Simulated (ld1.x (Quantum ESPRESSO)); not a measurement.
**niobium (Nb): excitation energies, all-electron against PAW**

ld1.x (Quantum ESPRESSO) 7.5 input, shortened:

```
&input
   title='Nb', zed=41., rel=1, dft='BLYP', iswitch=3,
   config='[Kr] 4d3 5s0 5p0'
 /
 &inputp
   pseudotype=3, lpaw=.true., tm=.true., lloc=-1, rcloc=2.00,
   nlcc=.true., new_core_ps=.true.,
   which_augfun='BESSEL', rmatch_augfun=1.50
 /
6
4S  1  0   2.00   0.00  1.50  1.80  0.0
5S  2  0   0.00   0.00  1.50  1.80  0.0
4P  2  1   6.00   0.00  1.70  1.80  0.0
5P  3  1   0.00   0.00  1.70  1.80  0.0
4D  3  2   3.00   0.00  1.70  2.10  0.0
4D  3  2   0.00   0.65  1.70  2.10  0.0
 &test
   configts(1)='4s2 4p6 4d3 5s0 5p0'
 /
```

Energies are relative to the spin-unpolarised reference configuration 4s2 4p6 4d3 5s0 5p0; without spin polarisation the order of configurations can differ from experiment.

Its overlap operator is not positive definite in a basis up to 400 Ry (lowest eigenvalue s -0.07), so the file is unfit for use: the generalised eigenproblem breaks down once the basis is large enough, and its test numbers describe a broken file.

```tsv
valence configuration	charge	ΔE all-electron (eV)	error AE − PS (meV)
4s2 4p6 4d4 5s1 5p0	0	-20.660	+1.5
4s2 4p6 4d4 5s0 5p0	+1	-13.991	-0.2
4s2 4p6 4d2 5s0 5p0	+3	24.647	-0.9
4s2 4p6 4d1 5s0 5p0	+4	61.456	-6.0
4s2 4p6 4d3 5s2 5p0	0	-21.238	+8.4
4s2 4p6 4d5 5s0 5p0	0	-19.320	-0.2
4s2 4p6 4d4 5s0.5 5p0	+0.5	-18.028	+0.5
```

The ghost test of this file was not conclusive.

The run behind this needed 2.9 s of wall time on one thread (processor not recorded).
